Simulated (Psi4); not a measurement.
Psi4 was given this input:
```
memory 2 GB

molecule mol {
0 1
C     0.019689    0.006314    0.498892
F    -0.039942    1.084530   -0.301457
F     0.017147   -1.091841   -0.276164
H    -0.872978   -0.009661    1.139088
H     0.960006    0.037573    1.066152
}

set {
  basis cc-pvqz
  reference rks
}

energy('svwn')
print_variables()
```

Predict the total energy from Psi4 with SVWN/cc-pVQZ.

-237.9866 Eh

What nuclear repulsion energy does SVWN/cc-pVQZ give?

77.8401 Eh

What is the computed number of basis functions (SVWN/cc-pVQZ)?

225

Predict the dipole moment from SVWN/cc-pVQZ.

1.77 D
